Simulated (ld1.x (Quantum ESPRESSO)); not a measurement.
**Scattering properties, TM potential for plutonium (Pu)**

| Item | Value |
| --- | --- |
| Element | plutonium (Pu) |
| Generator | ld1.x (Quantum ESPRESSO) 7.5 |
| Type | norm-conserving Troullier–Martins (Kleinman–Bylander form) |
| Functional | PBE |
| Relativity | scalar-relativistic |
| Frozen core | [Xe] 4f14 5d10 |
| Valence charge | 16 |
| Reference configuration | 5f6 6s2 6p6 6d0.5 7s1.5 7p0 |
| Partial waves | 6s (bound): rc 2.55 bohr; 6d (bound): rc 3.65 bohr; 5f (bound): rc 1.05 bohr; 6p (bound): rc 1.80 bohr |
| Local potential | the p channel |
| Core correction | none |

Occupied shells without a wave of their own: 7s. They enter only through the test configuration that unscreens the potential.

The phase is arctan(r·u′/u) with u = r·R(r), unwrapped; energies in Ry, scanned from -6 to 5 Ry. A pole is an energy at which the radial function vanishes at the test radius. The pseudo phase is shifted by a multiple of π to meet the all-electron one at the reference energy, and phase errors are pseudo minus all-electron; the curves can meet again beyond the range given. Levels narrower than the energy grid can be missing from the lists of poles.

Q: For each channel, where are the poles, and over which energies does the pseudopotential scatter like the atom?

A:

| channel | radius (bohr) | reference energy (Ry) | poles, all-electron | poles, pseudo | unbroken range about the reference energy with phases within 0.05 rad | phase error 1 Ry above the reference energy (rad) |
| --- | --- | --- | --- | --- | --- | --- |
| s | 3.96 | -3.58 | -3.58, 0.59, 4.67 | -3.58, 0.37, 3.50 | below -0.7 | -0.000 |
| p | 3.96 | -1.63 | -1.60, 1.61 | -1.60, 1.57 | below 3.0 | -0.001 |
| d | 3.96 | -0.09 | 0.28, 3.27 | 0.28, 3.18 | below 1.4 | -0.004 |
| f | 3.96 | -0.13 | -0.10, 2.19 | -0.10, 2.23 | below 3.2 | +0.022 |

The potential misses its own reference levels by up to 0.5 eV.

Phases in the p channel:

```csv
E (Ry),all-electron,pseudo
-6.00,1.464,1.464
-5.74,1.462,1.462
-5.48,1.459,1.459
-5.22,1.456,1.456
-4.96,1.453,1.453
-4.70,1.449,1.449
-4.44,1.445,1.445
-4.18,1.441,1.441
-3.92,1.436,1.436
-3.66,1.431,1.431
-3.40,1.425,1.425
-3.14,1.418,1.418
-2.88,1.409,1.409
-2.62,1.399,1.399
-2.36,1.386,1.386
-2.10,1.366,1.366
-1.84,1.320,1.320
-1.58,-1.630,-1.630
-1.32,-1.772,-1.772
-1.06,-1.816,-1.816
-0.80,-1.864,-1.864
-0.54,-1.935,-1.936
-0.28,-2.062,-2.064
-0.02,-2.362,-2.370
0.24,-3.236,-3.263
0.50,-4.132,-4.148
0.76,-4.442,-4.451
1.02,-4.575,-4.581
1.28,-4.650,-4.655
1.54,-4.701,-4.706
1.80,-4.742,-4.748
2.06,-4.779,-4.787
2.32,-4.819,-4.829
2.58,-4.866,-4.882
2.84,-4.933,-4.963
3.10,-5.050,-5.123
3.36,-5.333,-5.600
3.62,-6.303,-6.882
3.88,-7.267,-7.444
4.14,-7.546,-7.618
4.40,-7.659,-7.701
4.66,-7.721,-7.750
4.92,-7.761,-7.783
```

The calculation behind this took 4.7 s on one thread (processor not recorded).
